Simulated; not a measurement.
SiH2Me(NEt2) (C5H15NSi): single points at one geometry.

```yaml
crystal:
  periodic: [false, false, false]
  atoms:
    - {symbol: C, position_ang: [0.010188, 2.857414, 0.156089]}
    - {symbol: C, position_ang: [-0.641011, -0.916594, 1.012212]}
    - {symbol: C, position_ang: [-2.118063, -0.591356, 0.750822]}
    - {symbol: C, position_ang: [0.459472, -0.727027, -1.206618]}
    - {symbol: C, position_ang: [1.340443, -1.978473, -1.292271]}
    - {symbol: N, position_ang: [0.301746, -0.211800, 0.151033]}
    - {symbol: Si, position_ang: [1.014308, 1.319072, 0.615622]}
    - {symbol: H, position_ang: [1.188456, 1.282455, 2.113558]}
    - {symbol: H, position_ang: [2.359655, 1.420512, -0.061282]}
    - {symbol: H, position_ang: [0.547108, 3.781814, 0.456732]}
    - {symbol: H, position_ang: [-0.978621, 2.854915, 0.658841]}
    - {symbol: H, position_ang: [-0.163164, 2.905425, -0.938775]}
    - {symbol: H, position_ang: [-0.395411, -0.679571, 2.070308]}
    - {symbol: H, position_ang: [-0.484011, -2.015931, 0.912980]}
    - {symbol: H, position_ang: [-2.327380, 0.483136, 0.930589]}
    - {symbol: H, position_ang: [-2.406796, -0.817824, -0.296248]}
    - {symbol: H, position_ang: [-2.781005, -1.185229, 1.413895]}
    - {symbol: H, position_ang: [-0.537158, -0.938886, -1.663212]}
    - {symbol: H, position_ang: [0.902149, 0.070083, -1.842956]}
    - {symbol: H, position_ang: [2.361950, -1.762414, -0.919328]}
    - {symbol: H, position_ang: [0.928558, -2.809315, -0.683571]}
    - {symbol: H, position_ang: [1.418587, -2.340406, -2.338410]}
basis:
  gaussian: {orbitals: def2-TZVP, initial_orbitals: start.molden}
hamiltonian: {xc: {name: wB97X-V}}
scf: {omitted_lower_state_checks: [starts]}
output: {orbitals: {seedname: orbitals}}
```

The file start.molden holds the orbitals of an earlier run on this structure, at another level or in another basis.

```sh
$ dft run in.yaml --threads 4 --pin off --events-out ev --progress --plain --max-ram 4787MiB
```

Output, abridged:

```
Functional definition: wB97X-V
1967 factors; their error is unknown
591 factors; integrals over basis functions are off by at most 9.2e-6 eV
mean field evaluation 1: about -14797.8757 eV, gradient 1.0e1 eV
mean field evaluation 2: about -14797.9589 eV, gradient 1.3e-1 eV
mean field evaluation 4: about -14797.9524 eV, gradient 5.0e-4 eV
mean field -14797.95244027 eV, -543.8147217675 hartree, gradient 1.9e-5 eV, S^2 0.000000; 0 other end points of the search recorded, 0 dependent functions left out
reference -14797.95243750 eV, -543.8147216655 hartree; 33, 33 occupied and 280, 280 virtual orbitals, 1967 factors
Total energy: -14797.95243750 eV, -543.8147216655 hartree
Checks for a lower state left out: starts
```

It took 8 s on 4 threads of Intel Xeon 6975P-C on a shared host, peak host memory 1.3 GiB.

First input, but with `gaussian: {orbitals: STO-3G}`, `hamiltonian: {xc: hf}` (abridged; 0.2 s):

```
Functional definition: HF
mean field -14562.13565298 eV, -535.1486146770 hartree, gradient 8.3e-6 eV, S^2 0.000000
Total energy: -14562.13565298 eV, -535.1486146770 hartree
Checks for a lower state left out: starts
```

The first input with `hamiltonian: {xc: {name: revPBE}, dispersion: d4}` (abridged; 2 s):

```
Functional definition: revPBE
mean field -14796.98799071 eV, -543.7792788998 hartree, gradient 1.3e-5 eV, S^2 0.000000
Total energy: -14798.58549094 eV, -543.8379859505 hartree
Checks for a lower state left out: starts
```

The first input with `hamiltonian: {xc: {name: PBE-QIDH}}` and without the key `output` (abridged; 6.5 s):

```
Functional definition: PBE-QIDH
mean field -14773.44798638 eV, -542.9141996967 hartree, gradient 1.4e-6 eV, S^2 0.000000
11 core orbitals not correlated: weight in the atoms' cores, before any rotation towards them, 1.000 or more for the frozen orbitals, at most 0.000 for the correlated occupied ones
second order -36.41064187 eV of doubles, -0.00000000 eV of singles
Total energy: -14785.58488440 eV, -543.3602224722 hartree
Checks for a lower state left out: starts
```

First input, but with `hamiltonian: {xc: pbe}`, `correlation: {method: rpa}` and without the key `output` (abridged; 7 s):

```
Functional definition: PBE
mean field -14787.10111158 eV, -543.4159427935 hartree, gradient 2.2e-6 eV, S^2 0.000000
11 core orbitals not correlated: weight in the atoms' cores, before any rotation towards them, 1.000 or more for the frozen orbitals, at most 0.000 for the correlated occupied ones
Total energy: -14789.68208382 eV, -543.5107917740 hartree
Checks for a lower state left out: starts
```

First input, but with `gaussian: {orbitals: def2-SVP, initial_orbitals: start.molden}`, `hamiltonian: {xc: pbe0, dispersion: d4}` (abridged; 1.6 s):

```
Functional definition: PBE0
mean field -14778.98397070 eV, -543.1176433680 hartree, gradient 1.0e-5 eV, S^2 0.000000
Total energy: -14779.42797432 eV, -543.1339602003 hartree
Checks for a lower state left out: starts
```

As the first input, with `hamiltonian: {xc: pbe0, dispersion: d4}` (abridged; 4 s):

```
Functional definition: PBE0
mean field -14789.11637107 eV, -543.4900022136 hartree, gradient 8.2e-6 eV, S^2 0.000000
Total energy: -14789.56038409 eV, -543.5063193913 hartree
Checks for a lower state left out: starts
```

Geometry: PBE-D4/def2-SVP.

Correlated methods freeze 11 core orbitals. Another isomer (singlet) lies 1.19 eV lower at PBE0-D4/def2-TZVP; other spin states weren't run for this one.
